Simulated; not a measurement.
Results of a calculation; reference values are marked as such.
Correlation energies from several functionals, in hartree. Species: Ac2+ [Rn] 7s1; Sm50+ [Ne] 3s2; Si3+ [Ne] 3s1. Level of theory: non-relativistic Kohn-Sham, exchange-only LDA, spin-polarised, spherical densities, point nucleus (a radial shooting solver on a logarithmic mesh with Libxc functionals). Every spin shell is full or empty, so the densities are truly spherical. Functionals are evaluated on that one density, not self-consistently.

functional     Ac2+     Sm50+      Si3+
PW92        -9.2103   -1.5707  -0.90734
VWN5        -9.2467   -1.5755  -0.91201
Chachiyo    -9.1142   -1.5620  -0.89171
PBE         -5.4351  -0.50813  -0.39956
LYP         -4.7565  -0.61302  -0.45485
PW91        -5.8314  -0.63746  -0.44470
AM05        -8.6931   -1.4199  -0.81870
OP (B88)    -4.6676  -0.60675  -0.44234
TPSS        -5.4307  -0.51341  -0.40102
SCAN        -5.4758  -0.53179  -0.39815
Tao-Mo      -5.3182  -0.47118  -0.36183

Run times: 3 timed runs behind this took 0.11 to 0.34 s of wall time each, on one thread (processor not recorded).
